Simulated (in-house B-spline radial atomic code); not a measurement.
Whole-atom quantities along the 50-electron series, configuration [Kr] 4d10 4f4. Computed with a B-spline radial code for spherical atoms: non-relativistic Hartree-Fock, average of the configuration, point nuclei.

For ions that NIST doesn't list, the configuration is carried over from the isoelectronic series.

This level leaves out relativity, spin-orbit splitting included, which matters for heavy ions.

| ion | Z | E/Z² (Eh) | Σ<r²> (bohr²) | n(0)/Z³ (bohr⁻³) | Lamb diamagnetic shielding (ppm) | repulsion over attraction |
| --- | --- | --- | --- | --- | --- | --- |
| Db55+ | 105 | -2.9939 | 2.2443 | 0.72445 | 12318.2 | 0.094025 |
| Sg56+ | 106 | -2.9998 | 2.1882 | 0.72466 | 12449.2 | 0.093246 |
| Bh57+ | 107 | -3.0055 | 2.1342 | 0.72487 | 12580.2 | 0.092479 |
| Hs58+ | 108 | -3.0112 | 2.0821 | 0.72508 | 12711.2 | 0.091724 |
| Mt59+ | 109 | ? | ? | ? | ? | ? |
| Ds60+ | 110 | ? | ? | ? | ? | ? |
| Rg61+ | 111 | -3.0277 | 1.9371 | 0.72567 | 13104.1 | 0.089527 |
| Cn62+ | 112 | -3.033 | 1.8922 | 0.72586 | 13235.1 | 0.088817 |
| Fl64+ | 114 | -3.0434 | 1.807 | 0.72623 | 13497 | 0.087429 |
| Mc65+ | 115 | -3.0485 | 1.7665 | 0.72642 | 13628 | 0.086751 |
| Lv66+ | 116 | ? | ? | ? | ? | ? |
| Ts67+ | 117 | -3.0584 | 1.6896 | 0.72677 | 13889.9 | 0.085423 |
| Og68+ | 118 | -3.0632 | 1.653 | 0.72695 | 14020.9 | 0.084774 |

Task: Fill in the row of Mt59+.

Result: E/Z² (Eh): -3.0168; Σ<r²> (bohr²): 2.032; n(0)/Z³ (bohr⁻³): 0.72528; Lamb diamagnetic shielding (ppm): 12842.1; repulsion over attraction: 0.090981.

Task: Fill in the row of Ds60+.

Result: E/Z² (Eh): -3.0223; Σ<r²> (bohr²): 1.9837; n(0)/Z³ (bohr⁻³): 0.72547; Lamb diamagnetic shielding (ppm): 12973.1; repulsion over attraction: 0.090248.

Task: Fill in the row of Lv66+.

Result: E/Z² (Eh): -3.0535; Σ<r²> (bohr²): 1.7274; n(0)/Z³ (bohr⁻³): 0.7266; Lamb diamagnetic shielding (ppm): 13758.9; repulsion over attraction: 0.086082.

Task: With what power of Z does the column «Σ<r²> (bohr²)» change over this range?

Result: A fit of the logarithm of its size against log Z from Z = 105 to 118 has slope -2.62. Unscreened non-relativistic hydrogenic orbitals would give -2.

Time and hardware: 13 timed runs behind this needed 0.05 to 0.17 s of wall time each (median 0.08 s), on one thread (processor not recorded).
